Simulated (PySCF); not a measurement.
Input and output

[Nd(Cp)2]+ (singlet in the valence; each metal's 4f electrons, 3 of them, lie in its core potential, out of spins and levels). PySCF 2.14.0, RKS TPSS, Nd lcecp-1-SVP with ECP49, C def2-SVP, H def2-SVP; non-relativistic Hamiltonian with scalar-relativistic core potentials where named; density fitting; no spin-orbit coupling. Purpose: all atoms moved at random, sigma 0.06 A.

```python
mol = gto.M(atom='''
Nd    -0.84851     0.20057    -0.03231
C      0.09682     1.13850     2.22406
C     -0.84622     0.25318     2.67259
C     -0.50255    -0.95076     2.52103
C      0.76652    -0.88887     1.84223
C      1.27317     0.38486     1.73139
H      0.24490     2.22549     2.43229
H     -1.78674     0.59042     3.12104
H     -1.03866    -1.94207     2.74589
H      1.33599    -1.85981     1.43771
H      2.23533     0.68803     1.30559
C      0.18901    -1.11706    -2.11301
C     -0.83471    -0.40767    -2.64307
C     -0.45946     0.92309    -2.55490
C      0.72057     0.98441    -2.02891
C      1.15111    -0.51040    -1.72497
H      0.09753    -2.27477    -1.99415
H     -1.90567    -0.90320    -3.08401
H     -0.98103     1.83046    -2.92789
H      1.47745     1.90243    -1.73151
H      2.17053    -0.71136    -1.19910''',
    basis={'Nd': 'lcecp-1-SVP', 'C': 'def2-SVP', 'H': 'def2-SVP'},
    ecp={'Nd': 'lcecp-1-SVP'},
    charge=1, spin=0)
mf = dft.RKS(mol, xc='TPSS')
mf.grids.atom_grid = (50, 194)  # f atoms: unpruned, at least (60, 302)
mf = mf.density_fit()  # fitting sets: Nd AutoAux, C def2-universal-JKFIT, H def2-universal-JKFIT
mf.conv_tol = 1e-08; mf.max_cycle = 55
mf.kernel(dm0)  # dm0: converged density of the relaxed state
mf.nuc_grad_method().kernel()
```

Run from Python with OMP_NUM_THREADS=4; the lines above give its settings. Where DIIS fails, smearing, a level shift and second-order steps follow.
It took 28 s on 4 threads of Arm Neoverse V1, on a shared host, from an already converged density.

Problem. Where do the frontier levels lie, over both spins?

Solution. HOMO -9.46 eV, LUMO -6.68 eV. The 4f levels lie in the core potential and are missing.

Problem. What are the Mulliken charges and spins?

Solution. 
| atom | charge (e) | spin (e) |
| --- | --- | --- |
| Nd1 | 0.974 | 0.000 |
| C2 | -0.187 | 0.000 |
| C3 | -0.007 | 0.000 |
| C4 | -0.038 | 0.000 |
| C5 | -0.174 | 0.000 |
| C6 | 0.009 | 0.000 |
| H7 | 0.084 | 0.000 |
| H8 | 0.058 | 0.000 |
| H9 | 0.085 | 0.000 |
| H10 | 0.094 | 0.000 |
| H11 | 0.071 | 0.000 |
| C12 | -0.006 | 0.000 |
| C13 | -0.145 | 0.000 |
| C14 | -0.033 | 0.000 |
| C15 | -0.186 | 0.000 |
| C16 | -0.097 | 0.000 |
| H17 | 0.086 | 0.000 |
| H18 | 0.119 | 0.000 |
| H19 | 0.077 | 0.000 |
| H20 | 0.117 | 0.000 |
| H21 | 0.098 | 0.000 |
The spin of the 4f electrons in the core isn't counted.

Problem. What forces act on the atoms (eV/Å)?

Solution. 
```
Nd    0.73  -0.51   0.30
C     4.33   3.62  -1.03
C    -5.40   7.66   2.83
C     2.25  -9.85  -2.18
C     2.17  -5.63  -1.58
C    -2.27   1.29   0.15
H    -0.82  -0.53  -0.06
H    -0.04   0.10   0.22
H     0.65   1.55  -0.21
H    -1.10   1.91   1.10
H    -0.21   0.22   0.20
C    -9.10 -13.84  -2.81
C    -6.92  -1.11  -2.48
C    -5.20   2.85  -3.29
C     9.42   0.61   4.83
C    12.53  11.36   5.44
H     0.09   1.60  -0.41
H     3.12   1.54   1.12
H    -0.13  -0.59   0.08
H    -2.15  -2.10  -1.08
H    -1.94  -0.12  -1.16
```
Forces carry noise of the integration grid, about 0.01 to 0.03 eV/Å.

Problem. How does its energy compare with the relaxed singlet of charge +1 in vacuum?

Solution. It lies 4.760 eV higher.

An lcecp potential fixes the number of 4f electrons, so in runs with it no electron can move into or out of that shell.
